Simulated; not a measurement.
Values are calculated unless marked as measured or tabulated.
The manganese ion Mn4+, configuration [Ar] 3d3 (the NIST ground configuration).

Code: a radial shooting solver on a logarithmic mesh with Libxc functionals. Model: non-relativistic Kohn-Sham, PBEsol, spin-polarised, spherical densities, point nucleus; open shells are filled with parallel spins first.

Energy parts (Ry):
part                       energy
total                 -2291.19627
kinetic                2289.31989
electron-nucleus      -5357.22873
Hartree                 874.48256
exchange-correlation    -97.76999

Orbitals (lengths in bohr, moments of r in powers of bohr; r(90%) holds 90 % of the orbital's charge):
orbital	occ.	eigenvalue (Ry)	<1/r>	<r>	r(90%)
1s up	1	-472.2910	24.50	0.06161	0.110
1s down	1	-472.2915	24.50	0.06161	0.110
2s up	1	-58.25907	5.213	0.2829	0.438
2s down	1	-58.12680	5.222	0.2824	0.437
2p up	3	-50.57194	5.163	0.2486	0.407
2p down	3	-50.47256	5.171	0.2481	0.406
3s up	1	-10.44085	1.679	0.8403	1.25
3s down	1	-10.15585	1.671	0.8432	1.26
3p up	3	-8.21254	1.570	0.8720	1.33
3p down	3	-7.93128	1.561	0.8766	1.34
3d up	3	-4.59641	1.321	0.9565	1.56
3d down	0	-4.32000	1.304	0.9736	1.60
4s up	0	-3.10194	0.6260	2.147	3.09
4s down	0	-2.98017	0.6159	2.174	3.13
4p up	0	-2.54015	0.5629	2.374	3.44

The highest occupied level is 3d up at -62.537 eV. The density falls to 0.001 e/bohr^3 at r = 2.51 bohr. The electron density at the nucleus is 1.055e+04 e/bohr^3. Virial ratio -V/T = 2.00082. Spin moment in Bohr magnetons: 3. For comparison, the ionisation energy in NIST's Atomic Spectra Database is 72.4 eV (semi-empirical). In exact Kohn-Sham theory the highest level is minus the ionisation energy, but local and semilocal functionals leave it too shallow, through self-interaction and a potential that decays too fast; potentials with the right tail come closer.

Time and hardware: the calculation behind this needed 0.11 s of wall time on one thread (processor not recorded).
